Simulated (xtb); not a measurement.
Here is a job for xtb.
```
$ xtb mol.xyz --gfn 2 --uhf 1 --alpb ether --json

# file mol.xyz
6

C      0.05294100    -0.72357840    -0.77568242
S     -0.04899591    -0.07457410     0.80861060
C     -0.03531601     0.72953333    -0.83481913
H      0.83595114    -1.37166937    -1.11628781
H      0.82720979     1.35163118    -1.06004096
H     -0.98497645     1.17749431    -1.09843144
```

Problem. Give the dipole moment at the level GFN2-xTB with ALPB(ether) run with xtb.

Solution. 1.93 D

Problem. Estimate the total energy that GFN2-xTB with ALPB(ether) returns for this input.

Solution. -8.9523 Eh

Problem. Give the partial charges in atom order at the level GFN2-xTB with ALPB(ether).

Solution. C1 -0.06, S2 -0.11, C3 -0.01, H4 0.06, H5 0.05, H6 0.07
